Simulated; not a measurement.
Program: an electronic-structure code.

Input:

```yaml
crystal:
  periodic: [false, false, false]
  atoms:
    - { symbol: "N", position_ang: [-0.020192, 1.421406, -0.539101] }
    - { symbol: Si, position_ang: [-0.092748, -0.139157, 0.136254] }
    - { symbol: Si, position_ang: [1.560504, -1.684325, 0.09361] }
    - { symbol: S, position_ang: [-1.713705, -0.16596, 1.523088] }
    - { symbol: H, position_ang: [0.714603, 1.664999, -1.195159] }
    - { symbol: H, position_ang: [-0.710501, 2.155267, -0.433729] }
    - { symbol: H, position_ang: [1.620076, -1.628374, -1.429222] }
    - { symbol: H, position_ang: [0.537915, -2.797829, 0.271905] }
    - { symbol: H, position_ang: [-1.895941, 1.173982, 1.572344] }
basis:
  gaussian: { orbitals: def2-SVP }
hamiltonian:
  xc: pbe0
  dispersion: d4
neb:
  order_check: false
  images: 7
  f_tol: 0.03
  max_iterations: 8
  initial_path: idpp
  spring: 50.0
  final_atoms:
    - { symbol: "N", position_ang: [-0.03210603, 1.4115311, -0.55105807] }
    - { symbol: Si, position_ang: [-0.09083987, -0.140314, 0.14537325] }
    - { symbol: Si, position_ang: [0.70950623, -2.04108645, -0.78876465] }
    - { symbol: S, position_ang: [-1.54058085, -0.09018338, 1.71001512] }
    - { symbol: H, position_ang: [0.56834354, 1.59272645, -1.3488674] }
    - { symbol: H, position_ang: [-0.48053073, 2.24887164, -0.19898399] }
    - { symbol: H, position_ang: [2.09457052, -1.41721301, -0.93422059] }
    - { symbol: H, position_ang: [0.85839824, -2.66576664, 0.59200639] }
    - { symbol: H, position_ang: [-2.08675004, 1.10144329, 1.37448995] }
  relax_end_points: true
```

Launched with:

```bash
$ dft run input.yaml --threads 1 --pin off --max-ram 2048MiB --backend cpu --events-out ev --progress --plain --runs-dir out
```

Question: Does this input run?

Answer: The program refused the input.

```
Error: invalid value for `basis.gaussian`: such a run doesn't read neb.relax_end_points; remove what it names
```

The PBE0-D4/def2-SVP path search behind this (9 atoms in its input) lasted 0.01 s of wall time on one thread of Intel Xeon 6975P-C (Granite Rapids). The host was shared with other jobs. The program was a development build.
